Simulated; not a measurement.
Reactions of H$_{9}$NOSi$_{3}$, SMILES `O[SiH2]N[SiH2][SiH3]`.

Calculated with an electronic-structure code (gas phase, PBE0-D4/def2-TZVP geometries, no zero-point term in ΔE). CCSD(T)/CBS is the MP2 limit (def2-TZVPP, def2-QZVPP) plus CCSD(T) − MP2 in def2-TZVPP, frozen cores. This one scheme is used for every species. Functionals use def2-TZVPP. Elements past krypton have def2 core potentials. For As, Te outer-core shells are correlated without core-valence functions, which leaves a few kJ/mol of doubt a bond. Scalar relativity is left out up to krypton. One conformer a species, not always the lowest.

```
                                                                                   reaction  PBE-D4 (kcal/mol)  HF/CBS(def2) (kcal/mol)  CCSD(T)/CBS(def2) (kcal/mol)
                      `O[SiH2]N[SiH2][SiH3]` + `OC(O)F` → `O[SiH2]OC(O)F` + `N[SiH2][SiH3]`               -7.2                    -11.2                          -8.1
                                           `O[SiH2]N[SiH2][SiH3]` → `O[SiH]([SiH3])N[SiH3]`                1.3                      2.0                           1.7
        `O[SiH2]N[SiH2][SiH3]` + `N[SiH2][SiH3]` → `N[SiH2][SiH2][SiH3]` + `O[SiH2]N[SiH3]`               -1.7                     -3.2                          -2.2
                                    `O[SiH2]N[SiH2][SiH3]` + NH₃ → `N[SiH2]N[SiH2]O` + SiH₄              -10.9                    -21.4                         -15.5
                      `O[SiH2]N[SiH2][SiH3]` + `[AsH3]` → `O[SiH2][AsH2]` + `N[SiH2][SiH3]`               10.2                     14.0                          12.9
                  `O[SiH2]N[SiH2][SiH3]` + `FC[TeH]` → `O[SiH2]C(F)[TeH]` + `N[SiH2][SiH3]`               17.7                     23.3                          19.8
                    `O[SiH2]N[SiH2][SiH3]` + `N[SiH3]` → `[SiH3]N[SiH3]` + `O[SiH2]N[SiH3]`               -8.0                    -18.9                         -13.4
                                    `O[SiH2]N[SiH2][SiH3]` + CH₄ → `C[SiH2]N[SiH2]O` + SiH₄                3.2                     -3.7                          -0.1
`O[SiH2]N[SiH2][SiH3]` + `C[O][Zn][O][SiH3]` → `[SiH3][O][Zn][O][SiH3]` + `C[SiH2]N[SiH2]O`              -44.3                    -58.4                         -53.3
                                          `O[SiH2]N[SiH2][SiH3]` → `N[Si](O)([SiH3])[SiH3]`               10.4                     20.2                          16.2
```

Largest T1 diagnostic: 0.016, for `C[O][Zn][O][SiH3]`.

Wall times of runs on species here (4 to 14 atoms): PBE0-D4/def2-TZVPP single point (21 runs), 0.25 to 7.5 s each on 2 to 4 threads, plus one NVIDIA H100 GPU for 6 of the runs; CCSD(T)/def2-TZVPP single point (19 runs), 0.55 s to 5.9 min each on 2 to 4 threads, plus one NVIDIA H100 GPU for 6 of the runs; CCSD(T)/def2-QZVPP single point (7 runs), 4.8 s to 2.5 min each on 2 to 4 threads, plus one NVIDIA H100 GPU for 2 of the runs; PBE0-D4/def2-TZVP vibrational analysis (11 runs), 1.7 s to 2.8 min each on 2 to 4 threads, plus one NVIDIA H100 GPU for 2 of the runs. They ran on various AMD EPYC, Arm Neoverse and Intel Xeon processors (where recorded). Some hosts and some GPUs were shared, so the times are rough. The program was a development build.
